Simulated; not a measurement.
The nuclear charge of the bismuth ion Bi+ is varied continuously with 82 electrons held in [Hg] 6p2. Calculated with a radial shooting solver on a logarithmic mesh with Libxc functionals: Dirac Kohn-Sham, PBE, spin-unpolarised, spherical densities, finite nucleus; open shells fill j = l - 1/2 first; Fermi nuclear charge, rms radius 5.5211 fm. By the Hellmann-Feynman theorem dE/dZ = E(electron-nucleus)/Z, the electronic potential at the nucleus (averaged over a nucleus of fixed radius).

Z     E (hartree)  E(electron-nucleus)/Z (hartree)   HOMO  e(HOMO) (eV)  <r> HOMO (bohr)
82.5  -21247.0700                         -652.007  6p1/2        -8.008            2.804
82.6  -21312.3351                         -653.295  6p1/2        -8.877            2.758
82.7  -21377.7291                         -654.585  6p1/2        -9.765            2.716
82.8  -21443.2522                         -655.876  6p1/2       -10.673            2.675
82.9  -21508.9044                         -657.169  6p1/2       -11.600            2.637
83    -21574.6859                         -658.462  6p1/2       -12.544            2.601
83.1  -21640.5968                         -659.756  6p1/2       -13.506            2.566
83.2  -21706.6373                         -661.052  6p1/2       -14.486            2.534
83.3  -21772.8073                         -662.349  6p1/2       -15.482            2.502
83.4  -21839.1072                         -663.648  6p1/2       -16.495            2.473
83.5  -21905.5369                         -664.947  6p1/2       -17.524            2.444
83.6  -21972.0967                         -666.248  6p1/2       -18.568            2.416
83.7  -22038.7866                         -667.550  6p1/2       -19.629            2.390
83.8  -22105.6068                         -668.854  6p1/2       -20.704            2.364
83.9  -22172.5574                         -670.159  6p1/2       -21.795            2.340
84    -22239.6386                         -671.465  6p1/2       -22.901            2.316

The central difference of E at Z = 83 is -658.462 hartree, to compare with the third column; the second derivative is -12.9 hartree.

Run times: 16 timed runs behind this took 0.13 to 0.15 s of wall time each (median 0.14 s), on one thread (processor not recorded).
